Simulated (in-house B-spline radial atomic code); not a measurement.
The radon ion Rn²⁺: [Xe] 4f14 (5d3/2)3 (5d5/2)6 6s2 (6p1/2)2 (6p3/2)2 7s1 (an excited or competing configuration)

All numbers are computed (Dirac-Hartree-Fock, average of the jj configuration; Fermi nucleus of rms radius 5.6915 fm) with a radial B-spline atomic code at the basis-set limit, not measured.

Z_r = [3n² - l(l+1)]/(2<r>); Z_e = n√(-2ε); the last column is Slater's effective charge. Values are occupation-weighted means over j. An effective charge above Z reflects the relativistic contraction of the inner shells.

```
shell  electrons   ε (eV)  <r> (bohr)    Z_r    Z_e  Slater
   1s          2   -99112     0.01504  99.71  85.35   85.70
   2s          2   -18231      0.0625  96.00  73.21   81.85
   2p          6   -15675     0.05735  87.18  67.88   81.85
   3s          2  -4571.8      0.1623  83.17  54.99   74.75
   3p          6  -3826.8      0.1645  75.97  50.31   74.75
   3d         10  -3016.7      0.1507  69.68  44.67   64.85
   4s          2  -1156.1      0.3562  67.38  36.87   58.25
   4p          6  -904.92      0.3788  60.72  32.62   58.25
   4d         10  -599.94      0.3977  52.80  26.56   46.85
   4f         14  -277.78      0.4061  44.32  18.07   35.45
   5s          2  -259.25      0.7725  48.54  21.83   28.35
   5p          6  -181.58      0.8657  42.16  18.27   28.35
   5d          9  -85.623       1.056  32.66  12.54   15.20
   6s          2  -53.001       1.775  30.42  11.84    9.80
   6p          4  -35.085       2.103  25.20   9.63    9.80
   7s          1  -15.339       4.172  17.62   7.43    3.90
```

The least bound orbital is 7s1/2 at -15.34 eV, and it is also the most diffuse (<r> = 4.172 bohr). The part-filled 5d shell lies below the filled 6s shell in orbital energy.

For the 1s electron the small component carries 10.9 % of the norm, the zero-frequency Breit interaction raises the level by 404.2 eV, self-energy by 267.8 eV, and vacuum polarisation lowers it by 60.72 eV.

Run time: the run behind this took 1.9 s (wall time) on one thread (processor not recorded).
